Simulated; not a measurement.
Values are calculated unless marked as measured or tabulated.
All-electron atom: the fluorine ion F+ in [He] 2s2 2p4.

Code: a radial shooting solver on a logarithmic mesh with Libxc functionals. Model: scalar-relativistic Kohn-Sham, LDA (Slater exchange, Perdew-Wang correlation), spin-unpolarised, spherical densities, point nucleus.

Energy parts (Ry):
| part | energy |
|---|---|
| total | -196.94029 |
| kinetic | 196.50450 |
| electron-nucleus | -462.77353 |
| Hartree | 87.56302 |
| exchange-correlation | -18.23428 |

Orbitals (lengths in bohr, moments of r in powers of bohr; <r^-3> diverges for s and p1/2; r(max) is where P^2 peaks; r(90%) holds 90 % of the orbital's charge):
orbital	occ.	eigenvalue (Ry)	r(90%)	r(max)	<1/r>	<r^-3>
1s	2	-49.95467	0.317	0.1149	8.589	-
2s	2	-3.46007	1.54	0.7544	1.511	-
2p	4	-2.09172	1.68	0.6773	1.377	9.126
3s	0	-0.46442	5.62	3.081	0.3679	-
3p	0	-0.27955	7.47	3.893	0.2822	0.5312

The highest occupied level is 2p at -28.459 eV. For comparison, the ionisation energy in NIST's Atomic Spectra Database is 34.971 eV (measured). In exact Kohn-Sham theory the highest level is minus the ionisation energy, but local and semilocal functionals leave it too shallow, through self-interaction and a potential that decays too fast; potentials with the right tail come closer. Summed over all electrons, <r^2> = 7.311 bohr^2, which gives a Langevin (diamagnetic) susceptibility term of -5.79 x 10^-6 cm^3/mol.

Beside tabulated values, note that spin-unpolarised runs miss the spin-polarisation part of the exchange energy of open shells.

Time and hardware: the run behind this needed 0.05 s of wall time on one thread (processor not recorded).
